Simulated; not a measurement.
The molybdenum ion Mo3+, configuration [Kr] 4d2.75 5s0.25 (fractional occupations, a model configuration). Method: non-relativistic Kohn-Sham, BLYP, spin-polarised, spherical densities, point nucleus; open shells are filled with parallel spins first (spin-orbit coupling, left out, can overturn this in heavy ions); relativity is left out, which matters for an element this heavy; computed with a radial shooting solver on a logarithmic mesh with Libxc functionals.

Local quantities along the radius. ELF = 1/(1 + alpha^2) is the electron localisation function; alpha = (tau - tau_W)/tau_unif compares the Pauli kinetic energy density with that of the uniform gas (summed over spins); 4 pi r^2 rho is in e/bohr.

| r (bohr) | ELF | alpha | 4 pi r^2 rho |
|---|---|---|---|
| 0.00183 | 1.000 | 0.01944 | 1.865 |
| 0.002113 | 1.000 | 0.02007 | 2.429 |
| 0.002421 | 1.000 | 0.02078 | 3.107 |
| 0.002796 | 1.000 | 0.02168 | 4.015 |
| 0.003204 | 0.999 | 0.02270 | 5.093 |
| 0.0037 | 0.999 | 0.02402 | 6.515 |
| 0.004273 | 0.999 | 0.02563 | 8.282 |
| 0.004895 | 0.999 | 0.02751 | 10.32 |
| 0.005653 | 0.999 | 0.02999 | 12.91 |
| 0.006529 | 0.999 | 0.03314 | 16.00 |
| 0.00748 | 0.999 | 0.03694 | 19.40 |
| 0.008639 | 0.998 | 0.04217 | 23.49 |
| 0.009977 | 0.998 | 0.04915 | 28.02 |
| 0.01143 | 0.997 | 0.05803 | 32.58 |
| 0.0132 | 0.995 | 0.07102 | 37.53 |
| 0.01512 | 0.992 | 0.08836 | 42.03 |
| 0.01747 | 0.987 | 0.1151 | 46.28 |
| 0.02017 | 0.976 | 0.1554 | 49.59 |
| 0.02311 | 0.956 | 0.2138 | 51.53 |
| 0.02669 | 0.912 | 0.3103 | 52.09 |
| 0.03082 | 0.823 | 0.4631 | 51.13 |
| 0.03531 | 0.683 | 0.6805 | 49.16 |
| 0.04078 | 0.504 | 0.9928 | 46.67 |
| 0.0471 | 0.364 | 1.323 | 44.79 |
| 0.05396 | 0.307 | 1.501 | 44.55 |
| 0.06232 | 0.332 | 1.418 | 46.67 |
| 0.0714 | 0.430 | 1.152 | 50.91 |
| 0.08245 | 0.576 | 0.8581 | 56.78 |
| 0.09523 | 0.699 | 0.6564 | 62.18 |
| 0.1091 | 0.758 | 0.5646 | 64.79 |
| 0.126 | 0.756 | 0.5679 | 63.40 |
| 0.1455 | 0.673 | 0.6973 | 57.79 |
| 0.1667 | 0.511 | 0.9790 | 50.47 |
| 0.1925 | 0.339 | 1.396 | 43.78 |
| 0.2206 | 0.289 | 1.568 | 41.10 |
| 0.2547 | 0.380 | 1.276 | 42.84 |
| 0.2942 | 0.568 | 0.8716 | 47.08 |
| 0.3371 | 0.711 | 0.6370 | 49.68 |
| 0.3893 | 0.775 | 0.5384 | 47.65 |
| 0.4496 | 0.760 | 0.5615 | 40.07 |
| 0.515 | 0.652 | 0.7313 | 30.05 |
| 0.5948 | 0.403 | 1.218 | 20.12 |
| 0.6869 | 0.204 | 1.978 | 13.73 |
| 0.787 | 0.212 | 1.929 | 11.38 |
| 0.9089 | 0.451 | 1.104 | 11.21 |
| 1.041 | 0.704 | 0.6478 | 11.26 |
| 1.203 | 0.790 | 0.5155 | 10.22 |
| 1.389 | 0.761 | 0.5610 | 8.031 |
| 1.591 | 0.655 | 0.7250 | 5.601 |
| 1.838 | 0.475 | 1.052 | 3.378 |
| 2.122 | 0.289 | 1.567 | 1.842 |
| 2.431 | 0.173 | 2.189 | 0.9730 |
| 2.808 | 0.107 | 2.890 | 0.4700 |
| 3.243 | 0.071 | 3.624 | 0.2124 |
| 3.715 | 0.047 | 4.524 | 0.09086 |
| 4.291 | 0.026 | 6.094 | 0.03161 |
| 4.916 | 0.012 | 8.913 | 0.009576 |
| 5.677 | 0.004 | 15.31 | 0.002085 |
| 6.557 | 0.001 | 31.35 | 0.0003293 |

On this mesh the ELF has minima near r = 0.054, 0.22, 0.69 bohr, which separate the shells, and maxima near 0.11 (0.76), 0.39 (0.78), 1.2 (0.79).

Cost: the run behind this took 0.17 s (wall time) on one thread of Arm Neoverse V2. The host was shared, so the time is rough.
